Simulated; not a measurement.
The mercury ion Hg3+, configuration [Xe] 4f14 5d9 (the NIST ground configuration). Method: Dirac Kohn-Sham, HCTH/407, spin-unpolarised, spherical densities, finite nucleus; open shells fill j = l - 1/2 first; Fermi nuclear charge, rms radius 5.4648 fm; computed with a radial shooting solver on a logarithmic mesh with Libxc functionals.

Spin-orbit splittings of the eigenvalues, e(l+1/2) - e(l-1/2), with zeta = 2 splitting/(2l+1) and mean radii in bohr:

shell  occ.  splitting (eV)  zeta (eV)  <r> j=l-1/2  <r> j=l+1/2
2p        6            1947       1298      0.05692      0.06559
3p        6           431.6      287.8       0.1704       0.1863
3d       10           92.68      37.07       0.1620       0.1668
4p        6           104.5      69.64       0.4008       0.4349
4d       10           19.53      7.810       0.4417       0.4528
4f       14           4.235      1.210       0.4773       0.4839
5p        6           18.57      12.38       0.9662        1.059
5d        9           2.112     0.8448        1.351        1.395

Timing: the calculation behind this took 0.24 s of wall time on one thread (processor not recorded).
